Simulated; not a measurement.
## A basis-limit estimate, worked out

An elementary step of C3H13BSi, singlet (C₃H₉B ([CH3][B]([CH3])[CH3]) + SiH₄ → C₂H₇B ([CH3][BH][CH3]) + CH₆Si ([CH3][SiH3]); bonds formed: B1–H6, C2–Si5; bonds broken: B1–C2, Si5–H6). “Start” is the structure reached by relaxing down from the saddle towards the reactants; PBE0-D4/def2-TZVP structures. The saddle:

B1  (-0.433, -0.204, 0.056)
C2  (0.937, 0.491, -0.868)
C3  (-1.681, 0.763, -0.195)
C4  (-0.527, -1.742, -0.368)
Si5  (1.318, 0.525, 1.206)
H6  (-0.246, -0.202, 1.294)
H7  (0.692, 1.564, 2.066)
H8  (2.620, 1.153, 0.810)
H9  (1.744, -0.715, 1.909)
H10  (1.869, -0.054, -1.035)
H11  (0.306, 0.259, -1.729)
H12  (1.121, 1.567, -0.924)
H13  (-1.955, 0.787, -1.256)
H14  (-2.558, 0.405, 0.351)
H15  (-1.509, 1.798, 0.117)
H16  (0.385, -2.313, -0.166)
H17  (-0.743, -1.845, -1.437)
H18  (-1.340, -2.238, 0.170)
(Å)

Computed with an electronic-structure code (basis: def2-TZVPP and def2-QZVPP); correlated methods freeze the cores.

Energies in eV:

| quantity | saddle | start |
| --- | --- | --- |
| Hartree–Fock, triple zeta (X = 3) | -11830.98637 | -11833.01140 |
| Hartree–Fock, quadruple zeta (X = 4) | -11831.43727 | -11833.45780 |
| MP2 correlation, X = 3 | -22.48112 | -21.41602 |
| MP2 correlation, X = 4 | -23.84202 | -22.76109 |
| CCSD(T) correlation, X = 3 | -25.35614 | -24.42493 |

(1) Work out the barrier at the basis limit: extrapolate Hartree–Fock as E(X) = E∞ + A exp(−7.88 √X) and the MP2 correlation as E(X) = E∞ + B X^−2.97 (the exponents that Neese and Valeev fitted for def2-TZVPP and QZVPP), then add CCSD(T) − MP2 in triple zeta.

No T1 diagnostic of these runs exceeds 0.010.

## Answers

(1) Each step is linear, so take the differences first (saddle − start): Hartree–Fock 2.02503 (X = 3) and 2.02053 (X = 4); MP2 correlation -1.06510 and -1.08093; CCSD(T) correlation -0.93121.
Two points give E∞ = E(4) + w [E(4) − E(3)], with w = 1/(exp(7.88 (2 − √3)) − 1) = 0.1377 for Hartree–Fock and w = 1/((4/3)^2.97 − 1) = 0.7407 for the correlation.
Hartree–Fock: 2.02053 + 0.1377 × (-0.00450) = 2.0199 eV.
MP2 correlation: -1.08093 + 0.7407 × (-0.01583) = -1.0927 eV.
CCSD(T) − MP2: -0.93121 − (-1.06510) = 0.1339 eV.
Sum: 2.0199 + (-1.0927) + 0.1339 = 1.0611 eV, or 24.47 kcal/mol. Plain CCSD(T) in triple zeta gives 1.0938 eV, so the larger basis shifts the result by -0.0327 eV.

Ligand swaps between two centres remove the fluorinated layer in thermal atomic layer etching, and scramble precursors in the gas phase.

Labels in which every atom is bracketed show which atoms are joined, not bond orders.

For scale, one of the runs: CCSD(T)/def2-TZVPP, 348 basis functions, launched by `dft run in.yaml --threads 4 --pin off --events-out ev --progress --plain --max-ram 66560MiB --backend cuda --devices 0, --max-vram 37GiB`. Hardware: 4 CPU threads of an AMD EPYC 7R13 and a share of one NVIDIA H100, shared host. Wall time 16 s; peak host memory 0.83 GiB.
